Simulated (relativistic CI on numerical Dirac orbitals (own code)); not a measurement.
Ra XIV: q coefficients and field-shift factors

These numbers are calculated, not measured: Dirac-Coulomb-Breit CI, separate exchange-only KLI orbitals for each configuration, derivatives by finite differences, unscaled Slater integrals, QED left out (own radial code, finite nucleus).

Configurations in the expansion (outside the closed core [Kr] 4d10 4f14): 5s2 5p6 5d7, 5s2 5p6 5d6 5f, 5s2 5p5 5d8, 5s2 5p6 5d6 6s, 5s2 5p4 5d9, 5s2 5p6 5d5 6s2, 5s 5p6 5d8, 5s2 5p6 5d6 6d. Levels of other configurations are missing.

With x = (α/α₀)² − 1 an excitation energy changes as ω = ω₀ + qx; K = 2q/ω₀ is the relative enhancement. Terms are leading LS components, so labels can repeat. The field-shift factor is F = δν/δ⟨r²⟩ for the transition from the lowest level.

Lowest level 5s2 5p6 5d7 4F_9/2.

```csv
Level,ω₀ (cm⁻¹),q (cm⁻¹),K,F (GHz/fm²)
5s2 5p6 5d7 2P_3/2,17237,-900.6,-0.105,0.077
5s2 5p6 5d7 2D_5/2,25188,4378,0.348,1.5
5s2 5p6 5d7 4F_7/2,44359,48580,2.19,5.07
5s2 5p6 5d7 4F_3/2,57692,49090,1.7,6.15
5s2 5p6 5d7 2G_9/2,59059,45360,1.54,5.06
5s2 5p6 5d7 4P_5/2,60525,50530,1.67,6.57
5s2 5p6 5d7 4P_1/2,64191,47700,1.49,5.25
5s2 5p6 5d7 2H_11/2,73047,46710,1.28,5.47
5s2 5p6 5d7 2G_7/2,78027,51170,1.31,6.64
5s2 5p6 5d7 2F_5/2,88022,43770,0.994,6.94
5s2 5p6 5d7 4F_5/2,103110,93230,1.81,10.4
5s2 5p6 5d7 4F_3/2,104082,86370,1.66,10.5
5s2 5p6 5d7 2D_3/2,113727,60590,1.07,8.52
5s2 5p6 5d7 2P_1/2,115192,97300,1.69,10
5s2 5p6 5d7 2H_9/2,118778,95630,1.61,10.8
5s2 5p6 5d7 2F_7/2,124779,90940,1.46,11
5s2 5p6 5d7 2D_5/2,159920,94300,1.18,12.6
5s2 5p6 5d7 2D_3/2,169979,141000,1.66,15.2
5s2 5p6 5d6 6s 6D_9/2,495075,-231500,-0.935,603
5s2 5p6 5d6 6s 4P_5/2,510236,-230600,-0.904,599
5s2 5p6 5d6 6s 4D_7/2,510480,-227100,-0.89,585
5s2 5p6 5d6 6s 2P_3/2,518939,-226200,-0.872,589
5s2 5p6 5d6 6s 6D_1/2,531741,-211600,-0.796,603
```

At this charge energies of transitions that change n are usually good to better than 1 %, and those within a shell (Δn = 0) to a few per cent. Terms inside the open d or f shell come out 10 to 20 % too wide with unscaled integrals. Levels and lines within the n = 5 or 6 shells can be off by up to 10 % or somewhat more, and those that change n by about 2 %, since core polarisation is missing.
